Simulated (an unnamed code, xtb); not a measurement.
**Two structures of CH3AlFO2+**

Structure I is a singlet given by its coordinates and structure II is a singlet given by its coordinates. Both are isolated ions in the gas phase, relaxed with B3LYP-D3(BJ)/6-311G**.

I (Å):

| atom | x (Å) | y (Å) | z (Å) |
| --- | --- | --- | --- |
| C | 0.6755 | 2.5565 | 0.4970 |
| Al | -1.9553 | 1.1679 | 0.2958 |
| F | -2.9087 | 1.9769 | -0.7551 |
| O | -0.4967 | 2.2177 | 0.6391 |
| O | -1.7671 | -0.2177 | 1.1677 |
| H | 1.3240 | 2.0538 | -0.2290 |
| H | 1.0649 | 3.3751 | 1.1097 |
| H | -2.2895 | -1.0009 | 1.3487 |

Close contacts (Å): C1–O4 1.23, Al2–F3 1.63, Al2–O4 1.83, Al2–O5 1.65, C1–H6 1.10, C1–H7 1.09, O5–H8 0.96.

II (Å):

```xyz
8

C     2.2368    0.2874    1.2308
Al    0.5970    1.7587    1.2951
F     1.2767    2.7664    0.1715
O     3.1144   -0.3991    1.2021
O    -0.6318    0.8273    0.1724
H     0.0713    1.8038    2.7447
H    -1.4392    0.3677    0.4497
H    -0.6666    1.0062   -0.7815
```

Close contacts (Å): C1–Al2 2.20, C1–O4 1.11, Al2–F3 1.66, Al2–O5 1.91, Al2–H6 1.54, O5–H7 0.97, O5–H8 0.97.

Quicker runs give these differences E(II) − E(I): GFN2-xTB +1.193 eV; HF/STO-3G −0.715 eV (at GFN2-xTB geometries); r2SCAN-D4/def2-SVP +0.803 eV (at GFN2-xTB geometries).

Task: Estimate which is lower in electronic energy at CCSD(T)/def2-SVP + ΔMP2/def2-TZVPP, and by roughly how much.

Result: The CCSD(T)/def2-SVP + ΔMP2/def2-TZVPP calculation puts structure I lower, by 0.454 eV.

The same difference at several levels:

| level | geometry | E(II) − E(I) (eV) | departure from the last row (eV) | job, with rough time for the two |
| --- | --- | --- | --- | --- |
| GFN2-xTB | GFN2-xTB | +1.193 | +0.739 | optimisation |
| HF/STO-3G | GFN2-xTB | −0.715 | −1.169 | single point, 0.29 s |
| r2SCAN-D4/def2-SVP | GFN2-xTB | +0.803 | +0.349 | single point, 3.1 s |
| B3LYP-D3(BJ)/6-311G** | B3LYP-D3(BJ)/6-311G** | +0.382 | −0.072 | optimisation, 85 s |
| HF/def2-SVP | B3LYP-D3(BJ)/6-311G** | +0.478 | +0.023 | part of the CCSD(T) run |
| MP2/def2-SVP | B3LYP-D3(BJ)/6-311G** | +0.201 | −0.253 | part of the CCSD(T) run |
| CCSD(T)/def2-SVP | B3LYP-D3(BJ)/6-311G** | +0.211 | −0.243 | single point |
| CCSD(T)/def2-SVP + ΔMP2/def2-TZVPP | B3LYP-D3(BJ)/6-311G** | +0.454 |  | single point, 19 s |

HF/STO-3G puts the two in the other order. The largest departure from CCSD(T)/def2-SVP + ΔMP2/def2-TZVPP is that of HF/STO-3G, 1.169 eV. The last row adds to CCSD(T) the change of the MP2 difference between the two basis sets, here +0.243 eV, a large step that makes the value less sure.

With harmonic frequencies from B3LYP-D3(BJ)/6-311G** (ideal gas, rigid rotor, one conformer each, 400 K, 1 atm): the zero-point term adds −0.093 eV; ΔH is +0.382 and ΔG +0.360 eV.

The correlated steps freeze 9 core orbitals. Programs: unnamed code, xtb 6.7.1; the last row on 2 threads of Arm Neoverse V1 on a shared host.

Wall times with 8 atoms in the input: unnamed code (12 runs), 0.14 to 74 s each. They ran on 2 threads of Arm Neoverse V1. The machines were shared, and the unnamed code was a development build.
